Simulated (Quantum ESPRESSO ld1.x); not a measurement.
Values are calculated unless marked as measured or tabulated.
Problem. These are the eigenvalues of the occupied orbitals of an atom or ion with whole-number occupations (hartree). Level of theory: Dirac Kohn-Sham, PBEsol, spin-unpolarised, spherical densities, point nucleus (ld1.x of Quantum ESPRESSO 7.5).

orbital  eigenvalue
1s1/2      -5461.34
2s1/2      -1228.42
2p1/2      -1195.99
2p3/2      -978.840
3s1/2      -460.880
3p1/2      -447.579
3p3/2      -392.053
3d3/2      -374.064
3d5/2      -362.970

Which element is it, and in what charge state? The configuration may be excited. Open shells, if any, are shared by 2j + 1.

Solution. Z = 100, fermium, charge +76: Fm76+ in [Ar] 3d6. The list shows which subshells hold electrons but not how many an open one holds; the 1s level, -5461.3 hartree, gives Z - s = 104.5 by -(Z - s)^2/2, which with screening and relativity narrows Z to a few neighbours, and the depths of the outer levels then fix element, charge and occupations together.

Cost: the run behind this took 0.64 s of wall time on one thread (processor not recorded).
